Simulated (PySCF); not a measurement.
# C2H8SSi2

The system: C2H8SSi2, a carbene (divalent C1, bonded to 1 C + 1 S); neutral, triplet. The structure, one conformer, was relaxed in the gas phase by PBE0-D3(BJ)/def2-SVP. No frequency run checks that it is a minimum.

This triplet is an excited state: in a carbene with lone-pair donors on the centre (S) the singlet is known to lie well below it (the gap isn't computed here), so the molecule in its ground state shows no EPR spectrum.

SMILES: [SiH3]C[C]S[SiH3]

```xyz
13

C    -0.290    1.108   -0.914
C    -1.566    0.691   -0.320
Si   -1.435   -0.803    0.857
S     1.157    1.714   -0.251
Si    2.427   -0.045   -0.351
H    -2.034    1.523    0.246
H    -2.279    0.424   -1.120
H    -2.795   -1.157    1.370
H    -0.868   -1.975    0.126
H    -0.547   -0.468    2.010
H     1.883   -1.135    0.510
H     3.764    0.394    0.145
H     2.524   -0.518   -1.761
```
Atoms count from 1 in this order.

EPR values by unrestricted B3LYP, IGLO-III on C S Si, pcH-1 on H.

(1) Predict g and the largest hyperfine couplings. Where does the spin sit?

(2) How do the isotropic couplings move with BHandHLYP?

Answers

(1) g = 2.0017, 2.0024, 2.0043. The zero-field splitting dominates the spectrum: D = 0.65 cm⁻¹, |E| = 0.053 cm⁻¹ (spin-spin and spin-orbit parts, DFT, rough). The spin sits on C1 (81 %, bonded to 1 C + 1 S) by Mulliken populations.
```
atom  isotope  isotropic (MHz)  dipolar, principal values (MHz)
  C1      13C            242.4                -66.2, 20.0, 46.2
  H6       1H             72.2                  -4.7, -2.9, 7.6
 Si5     29Si            -61.5                   -9.4, 4.2, 5.2
 Si3     29Si            -58.1                   -9.7, 4.6, 5.1
  H7       1H             30.0                  -5.1, -4.8, 9.9
  S4      33S             18.2                -13.3, -6.7, 20.0
```

(2) C1 242.4 to 274.7 MHz, H6 72.2 to 73.2 MHz, Si5 -61.5 to -55.0 MHz, Si3 -58.1 to -56.6 MHz.

Of two timed runs behind this (inputs of 13 atoms), the shorter needed 1.9 min of wall time and the longer 2.2 min, on one thread of Arm Neoverse V1. The hosts were shared, so the times are rough.
